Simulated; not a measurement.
Breaking the Se4–H5 bond in H3InSe (SMILES [SeH][InH2]) (multiplicity 1 held, fragments rigid). Energies count from the point at 1.472 Å.
Geometry at that point (charge 0, multiplicity 1):
```
atom    x (Å)    y (Å)    z (Å)
----  -------  -------  -------
In     0.2234   0.0184  -0.9895
H     -1.0224  -0.5625  -2.0201
H      1.7808   0.6210  -1.3933
Se    -0.3715  -0.0433   1.4710
H      0.9264   0.5136   1.8845
```

Restricted levels (R-, RO-) in cc, def2 and unpolarised 6-31G sets keep to the state of the molecule at rest. Active spaces are followed from a long bond inwards. Levels need not reach the same state.

Cores are frozen in the correlated methods. Filled d and f shells under p-block atoms count as core.

The values were computed with Gaussian orbitals. Each number belongs to the level named beside it. In def2 rows elements past Kr take small-core potentials, without spin–orbit coupling.

R-PBE/def2-TZVPP gives 472.8 kJ/mol for the energy at R = 4.709 Å.

### Question
Where do these levels fall relative to PBE: R-r2SCAN/def2-TZVPP, R-wB97X-V/def2-TZVPP, R-MP2/def2-TZVPP, R-CCSD(T)/def2-TZVPP, SC-NEVPT2 on CASSCF(4,3)/def2-TZVPP, FIC-MRCISD+Q on CASSCF(4,3)/def2-TZVPP.

### Answer
R-r2SCAN/def2-TZVPP 38.3; R-wB97X-V/def2-TZVPP 186.3; R-MP2/def2-TZVPP -41.8; R-CCSD(T)/def2-TZVPP -172.2; SC-NEVPT2 on CASSCF(4,3)/def2-TZVPP -142.2; FIC-MRCISD+Q on CASSCF(4,3)/def2-TZVPP -130.4 kJ/mol. 2 of 6 lie above PBE; the widest gap is to R-wB97X-V/def2-TZVPP. With the bond stretched this far, restricted CCSD(T) breaks down and falls below both multireference levels: its value is a failure of the method, not the bond's true energy.

Doubts at one or more of the structures used: a restricted determinant that unrestricted orbitals would lower (R-PBE/def2-TZVPP, R-r2SCAN/def2-TZVPP, R-wB97X-V/def2-TZVPP, R-MP2/def2-TZVPP, R-CCSD(T)/def2-TZVPP); other coupled-cluster roots lie near (R-CCSD(T)/def2-TZVPP); T1 above 0.05 (R-CCSD(T)/def2-TZVPP); active orbitals that take no part (SC-NEVPT2 on CASSCF(4,3)/def2-TZVPP, FIC-MRCISD+Q on CASSCF(4,3)/def2-TZVPP).
